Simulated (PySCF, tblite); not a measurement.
Isomers of C6H13NSi2. Level: GFN2-xTB in tblite, geometry and Hessian alike; calculated harmonic values, unscaled, isolated species. Against measured fundamentals such values can be off by several per cent, at times by over 20. Modes of hydrogen on silicon can be 10 to 20 % off. One conformer each.

Electronic energies: PBE0/pcSseg-1 single points on the GFN2-xTB geometries (PySCF, gas phase).

```json
{"SMILES": "C=CCN[Si@@H]1C=CC[SiH2]1", "electronic energy, lowest = 0 (kJ/mol)": "0.0"}
{"SMILES": "C=C[SiH2]CN([SiH3])C1=CC1", "electronic energy, lowest = 0 (kJ/mol)": "235.9"}
{"SMILES": "[H]/N=C\\C=C1\\CC[SiH2][SiH2]C1", "electronic energy, lowest = 0 (kJ/mol)": "1.9"}
{"SMILES": "C=C/C=C/C(=C)N([SiH3])[SiH3]", "electronic energy, lowest = 0 (kJ/mol)": "43.5"}
```

Question: How do GFN2-xTB zero-point energies change the relative energies?

Answer: 
```csv
SMILES,ZPE (kJ/mol),of it from modes above 1550 cm⁻¹,electronic (kJ/mol),"with ZPE, lowest = 0 (kJ/mol)",lowest mode (cm⁻¹),rings
C=CCN[Si@@H]1C=CC[SiH2]1,444.6,240.8,0.0,0.0,24,1
[H]/N=C\C=C1\CC[SiH2][SiH2]C1,443.8,235.1,1.9,1.1,44,1
C=C/C=C/C(=C)N([SiH3])[SiH3],419.6,239.7,43.5,18.5,6,0
C=C[SiH2]CN([SiH3])C1=CC1,423.9,233.8,235.9,215.3,23,1
```

The zero-point energies span 25.0 kJ/mol, from `C=C/C=C/C(=C)N([SiH3])[SiH3]` to `C=CCN[Si@@H]1C=CC[SiH2]1`. The order is unchanged.

Question: And how do the electronic energies of GFN2-xTB itself compare?

Answer: `C=CCN[Si@@H]1C=CC[SiH2]1` 130.8; `[H]/N=C\C=C1\CC[SiH2][SiH2]C1` 118.9; `C=C/C=C/C(=C)N([SiH3])[SiH3]` 0.0; `C=C[SiH2]CN([SiH3])C1=CC1` 227.6 kJ/mol, lowest = 0. Against the energies above, taken from the same isomer `C=CCN[Si@@H]1C=CC[SiH2]1`, the largest difference is 174.3 kJ/mol.

Wall time of the runs with 22 atoms in the input: PBE0/pcSseg-1 NMR shielding in PySCF (4 runs), 56 s to 2.8 min each. They ran on one thread of various Arm Neoverse and Intel Xeon processors. The times give a sense of scale. The hosts were shared with other jobs.
